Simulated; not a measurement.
## Ligand exchange: GeH2(CH3)F + C2H2S → GeH2(CH3)(SH) + C2HF

Species: GeH2(CH3)F, singlet; C2H2S (ethynethiol) `C#CS`, singlet; GeH2(CH3)(SH), singlet; C2HF (fluoroacetylene) `C#CF`, singlet. The partners trade F for SH: Ge–F and C–SH bonds give way to Ge–SH and C–F.

Shapes, held fixed at every level: PBE0-D4/def2-TZVP. Flexible molecules stand in one conformer, not always the lowest. Programs: an electronic-structure code. The zero-point and thermal change to 298 K, harmonic and unscaled (PBE0-D4/def2-TZVP), is +1.8 kJ/mol.

(1) Estimate ΔH(298 K) of this reaction.

## Answers

(1) The highest level, CCSD(T)/def2-TZVPP, gives ΔH(298 K) = +113.5 kJ/mol; the levels span +96.8 to +121.3. The column of differences is taken from that level and isn't an error. No measured value is set beside it here. Relativity is left out for Ge. Outer-core shells of Ge are correlated in most correlated rows, in sets that cover them unevenly. Core time is wall time times threads, on shared x86 and Arm servers, and rough.

```tsv
level	kind	ΔH(298 K) (kJ/mol)	less CCSD(T)/def2-TZVPP	core time (sum over the molecules)
SPW92/def2-TZVPP	LDA	+96.8	-16.7	7.2 s
r2SCAN0-D4/def2-TZVPP	global hybrid	+110.1	-3.4	29 s
wB97M-V/def2-TZVPP	range-separated hybrid	+109.8	-3.7	63 s
wB97X-V/def2-TZVPP	range-separated hybrid	+110.3	-3.2	50 s
MP2/def2-TZVPP	perturbation theory	+121.3	+7.8	–
CCSD(T)/def2-SVP	coupled cluster or CI	+104.1	-9.4	18 s
CCSD(T)/def2-TZVPP	coupled cluster or CI	+113.5	0.0	2.6 min
```

Time and hardware: 28 timed runs behind this (inputs of 4 to 9 atoms) needed 0.7 to 91 s of wall time each (median 5.8 s), on 2 threads of AMD EPYC 7R13 (where recorded), plus one NVIDIA H100 GPU for one of the runs. Some hosts and some GPUs were shared with other jobs. The program was a development build.
